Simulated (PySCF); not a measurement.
## Spin-orbit coupling and the second ionisation energy along the noble gases

Two-component X2C-1e calculated with PySCF 2.14: MP2 on generalised Hartree-Fock spinors (GMP2), with spin-orbit coupling off and on (screened by Boettger's factors); no Breit or QED terms. Values in eV; the references (NIST) lie between the lowest levels. Elements whose determinants are no pure J levels are left out.

```csv
element,configurations,spin-free,with spin-orbit,shift,reference
"Ne (x2c-TZVPall-2c, 1s2 frozen)",[He] 2s2 2p5 → [He] 2s2 2p4,40.710,40.704,-0.005,40.963
"Kr (x2c-TZVPall-2c, [Ne] frozen)",[Ar] 3d10 4s2 4p5 → [Ar] 3d10 4s2 4p4,24.145,24.063,-0.082,24.360
"Xe (x2c-TZVPall-2c, [Ar] 3d10 frozen)",[Kr] 4d10 5s2 5p5 → [Kr] 4d10 5s2 5p4,20.900,20.654,-0.245,20.975 (s)
"Rn (x2c-TZVPall-2c, [Kr] 4d10 4f14 frozen)",[Xe] 4f14 5d10 6s2 6p5 → [Xe] 4f14 5d10 6s2 6p4,19.661,18.730,-0.932,18.99 ± 0.06 (t)
```

Task: Estimate the missing row, Ar (x2c-TZVPall-2c, [Ne] frozen).

Result: The calculation gives spin-free 27.329; with spin-orbit 27.317; shift -0.012. The reference value is 27.630.

The largest shift is at Rn, -0.932 eV, where spin-orbit coupling lowers the species with fewer electrons by more than the one with more (starting occupations 6p1/2^2 6p3/2^3 and 6p1/2^2 6p3/2^2).

What remains against the references is mostly the basis and correlation beyond MP2. References marked (s) are semi-empirical, (t) theoretical.
